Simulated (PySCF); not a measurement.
Lu(NC)3 at several levels of theory

Computed with PySCF 2.14.0 (density fitting, no spin-orbit coupling) at the geometry relaxed with PBE0:

```xyz
7
Lu(NC)3 (singlet in the valence; each metal's 4f electrons, 14 of them, lie in its core potential, out of spins and levels)
Lu    0.0000    0.0000    0.0000
N     2.1431    0.0000    0.0000
C     3.3298    0.0000    0.0000
N    -1.0715    1.8560    0.0000
C    -1.6649    2.8837    0.0000
N    -1.0715   -1.8559    0.0000
C    -1.6649   -2.8837    0.0000
```

```json
{"level": "PBE0", "basis": "Lu lcecp-1-SVP with ECP60, N def2-SVP, C def2-SVP", "state": "singlet", "HOMO (eV)": "-8.86", "gap (eV)": "5.37", "charge on Lu1 (e)": "1.31", "population of f-type functions on Lu1 (polarisation alone where 4f lies in the core)": "0.05", "dipole about the centre of mass (D)": "0.00", "largest force component (eV/Å)": "0.01"}
{"level": "M06-L", "basis": "the same", "state": "singlet", "HOMO (eV)": "-7.52", "gap (eV)": "4.15", "charge on Lu1 (e)": "1.45", "population of f-type functions on Lu1 (polarisation alone where 4f lies in the core)": "0.05", "dipole about the centre of mass (D)": "0.00", "largest force component (eV/Å)": "0.40"}
{"level": "PBE0", "basis": "Lu lcecp-1-TZVP with ECP60, N def2-TZVP, C def2-TZVP", "state": "singlet", "HOMO (eV)": "-9.00", "gap (eV)": "5.50", "charge on Lu1 (e)": "1.80", "population of f-type functions on Lu1 (polarisation alone where 4f lies in the core)": "0.05", "dipole about the centre of mass (D)": "0.00", "largest force component (eV/Å)": "0.93"}
```

In the lcecp rows the 4f levels are missing from HOMO and gap, and the state counts the valence alone.

Charges are Mulliken's, which hang on the basis. The relaxation used the grid (50, 194), these runs (75, 302) or, all-electron (x2c bases, spin-free X2C Hamiltonian), (99, 590).

(1) What does B3LYP with Lu lcecp-1-SVP with ECP60, N def2-SVP, C def2-SVP give here?

An lcecp potential fixes the number of 4f electrons, so in runs with it no electron can move into or out of that shell.

Results:

(1) state singlet, HOMO (eV) -8.59, gap (eV) 4.73, charge on Lu1 (e) 1.21, population of f-type functions on Lu1 (polarisation alone where 4f lies in the core) 0.05, dipole about the centre of mass (D) 0.00, largest force component (eV/Å) 0.17. Time: 5.2 s on 2 threads of Arm Neoverse V2, on a shared host, from an already converged density.
